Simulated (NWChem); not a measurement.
# CH8InN; SMILES of its parts N.[CH3][InH2]

```xyz
11

In    -0.3821     0.1625     0.0000
H     -1.2444    -0.0735     1.5035
H     -1.2444    -0.0735    -1.5035
C      1.4251     1.3861     0.0000
H      1.1533     2.4534     0.0000
H      2.0393     1.2014    -0.8949
H      2.0393     1.2014     0.8949
N      0.6944    -1.9983     0.0000
H      1.2833    -2.1264    -0.8222
H      0.0030    -2.7475     0.0000
H      1.2833    -2.1264     0.8222
```
Atoms are numbered in this order, from 1.

Program: NWChem. Structure relaxed at the PBE0/def2-SVP level. def2 effective core potentials on In; no spin-orbit coupling.

Problem. Among these, which level gives the highest value of “orbital gap (eV)”?
A) TPSS/def2-SVPD
B) TPSS/def2-TZVP
C) TPSS/def2-TZVPP
D) TPSS/def2-SVP

Solution. D, TPSS/def2-SVP. Values: TPSS/def2-SVPD 4.77; TPSS/def2-TZVPP 4.79; TPSS/def2-TZVP 4.80; TPSS/def2-SVP 5.13
